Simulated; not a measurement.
Values are calculated unless marked as measured or tabulated.
All-electron atom: Ce+ in [Xe] 4f1 5d2.

Level of theory: Dirac Kohn-Sham, PBE, spin-unpolarised, spherical densities, point nucleus; open shells are shared between the two j in proportion to 2j + 1 (a radial shooting solver on a logarithmic mesh with Libxc functionals).

Energy parts (eV):
total: -241227.69
kinetic: 258823.80
electron-nucleus: -587368.89
Hartree: 93032.19
exchange-correlation: -5714.79

Orbitals (lengths in bohr, moments of r in powers of bohr):
orbital      occ.  eigenvalue (eV)   <1/r>      <r^2>
1s1/2           2        -40239.92   63.36  0.0008207
2s1/2           2        -6443.402   14.93    0.01300
2p1/2           2        -6083.375   14.91   0.009534
2p3/2           4        -5636.767   13.51    0.01080
3s1/2           2        -1390.494   5.389    0.08862
3p1/2           2        -1238.113   5.302    0.08352
3p3/2           4        -1150.347   4.952    0.09106
3d3/2           4        -884.0798   4.816    0.07457
3d5/2           6        -865.2352   4.728    0.07671
4s1/2           2        -284.4224   2.233     0.4583
4p1/2           2        -227.8331   2.129     0.4895
4p3/2           4        -208.9831   2.015     0.5307
4d3/2           4        -116.1105   1.797     0.6328
4d5/2           6        -112.8072   1.769     0.6493
5s1/2           2         -44.3956  0.8728      2.609
5p1/2           2         -29.0861  0.7683      3.328
5p3/2           4         -26.3853  0.7271      3.662
4f5/2    0.428571          -9.4046   1.210      1.635
4f7/2    0.571429          -9.0749   1.198      1.678
6s1/2           0          -7.6118  0.3065      19.07
5d3/2         0.8          -7.3313  0.4636      9.399
5d5/2         1.2          -7.1246  0.4542      9.778
6p1/2           0          -4.9847  0.2448      29.28
6p3/2           0          -4.7319  0.2346      31.68

The highest occupied level is 5d5/2 at -7.125 eV. The configuration is held as typed, so some empty levels lie below it. The density falls to 0.001 e/bohr^3 at r = 4.38 bohr. Summed over all electrons, <r^2> = 59.44 bohr^2, which gives a Langevin (diamagnetic) susceptibility term of -47.1 x 10^-6 cm^3/mol. For comparison, the ionisation energy in NIST's Atomic Spectra Database is 10.96 eV (semi-empirical). In exact Kohn-Sham theory the highest level is minus the ionisation energy, but local and semilocal functionals leave it too shallow, through self-interaction and a potential that decays too fast; potentials with the right tail come closer.

Beside tabulated values, note that spin-unpolarised runs miss the spin-polarisation part of the exchange energy of open shells.

Timing: the run behind this took 0.25 s (wall time) on one thread of Arm Neoverse N1. The host was shared with other jobs, which can slow a run.
